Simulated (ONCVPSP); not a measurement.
## Logarithmic derivatives: Al, ONCV

aluminium (Al), optimised norm-conserving Vanderbilt (ONCV), made with ONCVPSP 4.0.1 (LDA (Perdew-Wang 92), scalar-relativistic). Core [Ne], reference 3s2 (charge +1). Waves: 3s: rc 1.80 bohr, ncon 4, nbas 7, qcut 4 1/bohr, 3 projectors, debl 1.7 Ha; p scattering state at 0.06 Ha: rc 1.85 bohr, ncon 4, nbas 8, qcut 5.1 1/bohr, 3 projectors, debl 0.7 Ha. Local part: polynomial inside 1.65 bohr (lpopt 1, dvloc0 1 Ha). Core correction: Teter function, fcfact 6, rcfact 1.4.

In the p channel the program set the typed energies aside and used 0.050, 0.750, 1.450 Ha.

The phase is arctan(r·R′/R) of the radial function R(r), unwrapped; energies in Ha, scanned from -2 to 5 Ha. A pole is an energy at which the radial function vanishes at the test radius. The pseudo phase is shifted by a multiple of π to meet the all-electron one at the reference energy, and phase errors are pseudo minus all-electron; the curves can meet again beyond the range given. Levels narrower than the energy grid can be missing from the lists of poles.

Q: For each channel, where are the poles, and over which energies does the pseudopotential scatter like the atom?

A:

```
channel  radius (bohr)  reference energy (Ha)  poles, all-electron  poles, pseudo  unbroken range about the reference energy with phases within 0.05 rad  phase error 1 Ha above the reference energy (rad)
      s           1.83                  -0.55                 1.86           1.86                                                        the whole range                                             +0.000
      p           1.88                   0.05                 2.00           2.00                                                            -1.9 to 4.3                                             +0.000
```

Note: ghosts flagged at negative energy: s at -90.2 eV, p at -57.4 eV; GHOST(+) flags only above 600 eV. A true bound ghost makes a file unfit for plane-wave use.

Phases in the p channel:

```csv
E (Ha),all-electron,pseudo
-1.98,1.155,1.217
-1.80,1.111,1.133
-1.62,1.060,1.070
-1.44,0.995,1.001
-1.26,0.910,0.914
-1.08,0.797,0.799
-0.90,0.639,0.640
-0.72,0.417,0.418
-0.54,0.119,0.119
-0.36,-0.231,-0.231
-0.18,-0.561,-0.561
0.00,-0.819,-0.819
0.18,-1.004,-1.004
0.36,-1.137,-1.137
0.54,-1.234,-1.234
0.72,-1.307,-1.307
0.90,-1.365,-1.365
1.08,-1.412,-1.412
1.26,-1.451,-1.451
1.44,-1.485,-1.485
1.62,-1.515,-1.515
1.80,-1.542,-1.542
1.98,-1.567,-1.567
2.16,-1.591,-1.591
2.34,-1.615,-1.615
2.52,-1.639,-1.639
2.70,-1.663,-1.663
2.88,-1.689,-1.689
3.06,-1.718,-1.717
3.24,-1.750,-1.749
3.42,-1.789,-1.786
3.60,-1.836,-1.831
3.78,-1.896,-1.888
3.96,-1.978,-1.963
4.14,-2.097,-2.068
4.32,-2.281,-2.224
4.50,-2.583,-2.468
4.68,-3.042,-2.842
4.86,-3.539,-3.309
```

Time and hardware: the ONCVPSP run behind this took 3.1 s on one thread (processor not recorded).
